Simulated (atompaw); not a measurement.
**magnesium: PAW (atompaw) pseudisation with LDA (PW92), scalar-relativistic reference atom.**

| Property | Result |
| --- | --- |
| Element | Mg (Z = 12) |
| Generator | atompaw 4.2.0.5 |
| Type | PAW |
| Functional | LDA (PW92) |
| Relativity | scalar-relativistic |
| Frozen core | [He] |
| Valence charge | 10 |
| Reference configuration | 2s2 2p6 3s2 3p0 |
| Partial waves | 2s (bound): rc 0.90 bohr; 3s (bound): rc 1.45 bohr; 2p (bound): rc 0.90 bohr; 3p (bound, empty): rc 1.45 bohr; 3d channel at -0.1 Ry: rc 1.25 bohr |
| Local potential | bessel scheme, radius 1.40 bohr |
| Core correction | smooth core density matched at 1.30 bohr |
| Augmentation charge | besselshape compensation charge, radius 1.45 bohr; PAW radius 1.45 bohr; waves and projectors: custom polynom2 7 10 vanderbiltortho |

Results:

| Property | Result |
| --- | --- |
| Lowest eigenvalue of the overlap operator | 0.67 (p channel) |
| Overlap eigenvalues printed by atompaw (projector basis) | 0.893, 1.62, 11.4, 579, 1.98e+06 |
| Share of each valence orbital outside the PAW sphere | 2s 3 %, 3s 95 %, 2p 4 %, 3p 98 % |

A Bessel basis up to 400 Ry misses an occupied level by 0.31 Ry, so cutoffs and ghosts were not judged.

Generation and tests took about 2.2 s on one core of a shared server CPU.
